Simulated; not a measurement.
Reaction (hydrogenolysis of a Ge–Si bond): `C#[C][GeH2][SiH3]` + H₂ → `C#[C][GeH3]` + SiH₄

Program: an electronic-structure code. Geometries: PBE0-D4/def2-TZVP. ΔE: electronic, gas phase. CBS: MP2 limit from def2 TZ/QZ plus the TZ coupled-cluster correction, frozen cores. This one scheme is used for every species. DFT in def2-TZVPP. B3LYP here is the variant with VWN-RPA as its local correlation; programs differ in this. For Ge outer-core shells are correlated without core-valence functions, which leaves a few kJ/mol of doubt a bond. Scalar relativity is left out up to krypton.

```json
{"level": "r2SCAN-D4", "ΔE (kJ/mol)": "1.8", "difference from CCSD(T)/CBS": "3.3"}
{"level": "B3LYP-D4", "ΔE (kJ/mol)": "-3.0", "difference from CCSD(T)/CBS": "-1.5"}
{"level": "ωB97X-V", "ΔE (kJ/mol)": "-6.6", "difference from CCSD(T)/CBS": "-5.1"}
{"level": "ωB97M-V", "ΔE (kJ/mol)": "-6.2", "difference from CCSD(T)/CBS": "-4.7"}
{"level": "PBE", "ΔE (kJ/mol)": "1.9", "difference from CCSD(T)/CBS": "3.4"}
{"level": "r2SCAN", "ΔE (kJ/mol)": "0.1", "difference from CCSD(T)/CBS": "1.6"}
{"level": "PBE0", "ΔE (kJ/mol)": "-2.7", "difference from CCSD(T)/CBS": "-1.2"}
{"level": "HF/def2-TZVPP", "ΔE (kJ/mol)": "-32.9", "difference from CCSD(T)/CBS": "-31.4"}
{"level": "MP2/def2-TZVPP", "ΔE (kJ/mol)": "-2.2", "difference from CCSD(T)/CBS": "-0.7"}
{"level": "CCSD/def2-TZVPP", "ΔE (kJ/mol)": "-10.6", "difference from CCSD(T)/CBS": "-9.1"}
{"level": "CCSD(T)/def2-TZVPP", "ΔE (kJ/mol)": "-5.8", "difference from CCSD(T)/CBS": "-4.3"}
{"level": "HF/def2-QZVPP", "ΔE (kJ/mol)": "-33.7", "difference from CCSD(T)/CBS": "-32.2"}
{"level": "MP2/def2-QZVPP", "ΔE (kJ/mol)": "0.0", "difference from CCSD(T)/CBS": "1.5"}
{"level": "SCS-MP2/def2-QZVPP", "ΔE (kJ/mol)": "-8.1", "difference from CCSD(T)/CBS": "-6.6"}
{"level": "HF/CBS(def2)", "ΔE (kJ/mol)": "-33.8", "difference from CCSD(T)/CBS": "-32.3"}
{"level": "CCSD/CBS(def2)", "ΔE (kJ/mol)": "-6.3", "difference from CCSD(T)/CBS": "-4.8"}
{"level": "CCSD(T)/CBS", "ΔE (kJ/mol)": "-1.5", "difference from CCSD(T)/CBS": "0"}
```

Largest T1 diagnostic among the species: 0.013.

From PBE to PBE0 (25 % exact exchange), in def2-TZVPP and without D4, ΔE moves by −4.6 kJ/mol. The D4 term adds +9.4 kJ/mol with B3LYP and +5.3 kJ/mol with PBE0; it sums over pairs of atoms, weighted by their polarisabilities, and B3LYP, whose exchange is more repulsive, gets the larger term. In def2-TZVPP, CCSD(T) changes the Hartree–Fock value by +27.1 kJ/mol (the triples alone add +4.8 kJ/mol) and MP2 changes it by +30.7 kJ/mol.

CCSD(T)/CBS has its own doubt, a few kJ/mol and more with outer-core shells, so smaller differences from it don't rank the levels.

Wall times of runs on species here (2 to 10 atoms): PBE0-D4/def2-TZVPP single point (4 runs), 0.05 to 2.9 s each on 2 to 4 threads; r2SCAN-D4/def2-TZVPP single point (4 runs), 0.2 to 4.4 s each on 2 to 4 threads; wB97X-V/def2-TZVPP single point (4 runs), 0.15 to 7.5 s each on 2 to 4 threads; PBE0-D4/def2-TZVP relaxation (4 runs), 0.15 to 17 s each on 2 to 4 threads; PBE0-D4/def2-TZVP vibrational analysis (3 runs), 0.15 to 76 s each on 2 threads; MP2/def2-QZVPP single point (2 runs), 13 to 21 s each on 2 to 4 threads. The processor was Arm Neoverse V1 (where recorded). Some hosts were shared, so the times are rough. The program was a development build.
